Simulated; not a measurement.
input.yaml

```yaml
crystal:
  periodic: [false, false, false]
  atoms:
    - { symbol: Hf, position_ang: [0.0, 0.0, 0.0] }
    - { symbol: F, position_ang: [0.0, 0.0, 2.33] }
    - { symbol: O, position_ang: [1.952, 0.0, -0.6893] }
    - { symbol: H, position_ang: [2.2684, -0.9521, -0.806] }
    - { symbol: O, position_ang: [-0.975, 1.6891, -0.6893] }
    - { symbol: H, position_ang: [-1.9328, 1.4584, -0.9117] }
    - { symbol: O, position_ang: [-0.975, -1.6891, -0.6893] }
    - { symbol: H, position_ang: [-1.4296, -2.1548, 0.0831] }
    - { symbol: "N", position_ang: [1.3164, 1.9852, 0.7915] }
    - { symbol: H, position_ang: [2.1729, 1.8447, 1.3999] }
    - { symbol: Si, position_ang: [0.8002, 3.6657, 0.3207] }
    - { symbol: H, position_ang: [0.2091, 3.6381, -1.014] }
    - { symbol: H, position_ang: [-0.1852, 4.1591, 1.2785] }
    - { symbol: H, position_ang: [1.9619, 4.55, 0.3195] }
    - { symbol: H, position_ang: [0.7522, 1.1344, 1.9863] }
basis:
  gaussian: { orbitals: def2-SVP }
hamiltonian:
  xc: pbe
relax:
  f_tol: 0.15
  max_steps: 25
  restrain:
    - { distance: [0, 8], at: 2.21, k: 30.0 }
    - { distance: [14, 1], at: 0.92, k: 30.0 }
    - { distance: [0, 1], at: 3.18, k: 30.0 }
    - { distance: [14, 8], at: 2.26, k: 30.0 }
output:
  orbitals: {}
```

Command:

```bash
$ dft run input.yaml --threads 4 --pin off --max-ram 5120MiB --backend cpu --events-out ev --progress --plain --runs-dir out
```

Hardware: 4 threads of Arm Neoverse V2 (shared host).

Roughly how long does this run take, and how much memory?

64 s, with a peak of 0.25 GiB, for 25 ionic steps.
